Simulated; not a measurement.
Au IV, configuration [Kr] 4d10 4f14 5s2 5p4 5d10 (not the ground configuration). Method: Dirac Kohn-Sham, exchange-only B88, spin-unpolarised, spherical densities, finite nucleus; open shells are shared between the two j in proportion to 2j + 1; Fermi nuclear charge, rms radius 5.4371 fm; computed with a radial shooting solver on a logarithmic mesh with Libxc functionals.

X-ray form factor f0, the Fourier transform of the density (f0(0) = 76):

sin(theta)/lambda (1/angstrom)  f0 (electrons)
0.05                                    75.297
0.1                                     73.306
0.15                                    70.336
0.2                                     66.778
0.25                                    62.997
0.3                                     59.266
0.4                                     52.510
0.5                                     46.894
0.6                                     42.211
0.8                                     34.611
1                                       28.543
1.25                                    22.810
1.5                                     18.959
2                                       14.781

Run time: the run behind this needed 0.25 s of wall time on one thread (processor not recorded).
